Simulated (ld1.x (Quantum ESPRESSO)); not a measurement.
# Cutoff test, silicon, TM

```
Element                 : silicon
Generator               : ld1.x (Quantum ESPRESSO) 7.5
Type                    : norm-conserving Troullier–Martins (Kleinman–Bylander form)
Functional              : PBE
Relativity              : non-relativistic
Frozen core             : [Ne]
Valence charge          : 4
Reference configuration : 3s2 3p2
Partial waves           : 3p (bound): rc 1.45 bohr; 3d channel at -0.2 Ry: rc 1.75 bohr; 3s (bound): rc 1.95 bohr
Local potential         : the s channel
Core correction         : none
```

The pseudo-atom Hamiltonian at the reference potential is diagonalised in spherical Bessel functions j_l(qr) that vanish at 20 bohr, with q² up to the cutoff. All-electron valence levels (Ry): 3p -0.3006, 3s -0.7915.

Question: How do the lowest levels (Ry) of each channel move with the cutoff, and are there ghosts?

Answer:

```tsv
cutoff (Ry)	p #1	d #1	d #2	s #1	s #2	f #1	Σ f·Δε (mRy)
8	-0.2853	0.0551	0.1330	-0.7669	-0.0253	0.1094	79.8
15	-0.2858	0.0549	0.1319	-0.7883	-0.0271	0.1094	36.0
25	-0.2876	0.0547	0.1313	-0.7895	-0.0272	0.1094	30.1
35	-0.2943	0.0546	0.1310	-0.7912	-0.0273	0.1094	13.1
50	-0.2998	0.0546	0.1310	-0.7914	-0.0273	0.1094	1.8
70	-0.3004	0.0546	0.1310	-0.7914	-0.0273	0.1094	0.6
400	-0.3006	0.0546	0.1310	-0.7915	-0.0273	0.1094	0.0
```

Result: no extra level below or beside the all-electron valence levels (p, d, s, f tested); 10 mRy is reached at 40 Ry and 1 mRy at 55 Ry.

Time and hardware: the run behind this needed 1.1 s of wall time on one thread (processor not recorded).
